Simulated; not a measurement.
Geometry optimisation, UKS PBE-D4/STO-3G.

Input file:

```yaml
crystal:
  periodic: [false, false, false]
  atoms:
    - { symbol: C, position_ang: [-0.7181, 1.0282, 1.3295] }
    - { symbol: S, position_ang: [-1.2532, 1.0468, -0.4364] }
    - { symbol: Al, position_ang: [0.5865, -0.0438, -1.1439] }
    - { symbol: "N", position_ang: [0.7231, -1.9442, -1.16] }
    - { symbol: Cl, position_ang: [2.4197, 1.091, -1.7321] }
    - { symbol: H, position_ang: [0.1854, 1.6453, 1.4445] }
    - { symbol: H, position_ang: [-1.5321, 1.5851, 1.9069] }
    - { symbol: H, position_ang: [-0.6147, 0.0533, 1.6913] }
    - { symbol: H, position_ang: [-0.66553, -0.53166, -1.89624] }
    - { symbol: H, position_ang: [0.419, -2.2704, -0.1652] }
magnetization:
  spin_polarized: true
basis:
  gaussian: { orbitals: STO-3G }
hamiltonian:
  xc: pbe
  dispersion: d4
relax:
  f_tol: 0.02
  max_steps: 50
```

Launched with:

```bash
$ dft run input.yaml --threads 1 --pin off --max-ram 2048MiB --backend cpu --events-out ev --progress --plain --runs-dir out
```

Q: Where does it end, and by what steps?

A: The forces met the threshold. The force dipped under the threshold on the way, but the program's further checks kept it going. Limits of this set-up: minimal basis. After 26 steps the energy has fallen by 5.172 eV; H9 moved furthest, 2.17 Å. Parted: Al3–H9. Joined: N4–H9.

```csv
step,energy less start (eV),largest force component (eV/Å),accepted
0,0.0000,3.605,yes
1,-0.7910,1.439,yes
2,-1.1163,1.075,yes
3,-1.5868,1.639,yes
4,-2.5533,2.621,yes
5,-3.7381,2.226,yes
6,-4.1768,1.143,yes
7,-4.3417,0.485,yes
8,-4.4372,0.751,yes
9,-4.4972,0.629,yes
10,-4.5401,1.193,yes
11,-4.6541,1.184,yes
12,-4.7383,1.389,yes
13,-4.8838,0.732,yes
14,-4.9955,0.733,yes
15,-5.0490,0.520,yes
16,-5.0957,0.583,yes
17,-5.1176,0.654,yes
18,-5.1235,0.670,yes
19,-5.1561,0.203,yes
20,-5.1654,0.077,yes
21,-5.1681,0.097,yes
22,-5.1711,0.014,yes
23,-5.1709,0.118,no
24,-5.1718,0.009,yes
25,-5.1719,0.038,yes
26,-5.1720,0.014,yes
```

```xyz
10
Properties=species:S:1:pos:R:3
C -0.845 0.933 1.351
S -0.187 2.000 0.009
Al 0.591 0.465 -1.217
N 0.501 -1.222 -0.837
Cl 1.538 0.943 -3.022
H -0.056 0.344 1.862
H -1.310 1.588 2.111
H -1.626 0.227 1.002
H 0.879 -1.985 -1.437
H 0.066 -1.634 0.016
```

Whether the end is a true minimum wasn't checked by a vibrational analysis.

Run time: 2.1 min on 1 thread of Arm Neoverse V1, on a shared host, peak memory 0.2 GiB.
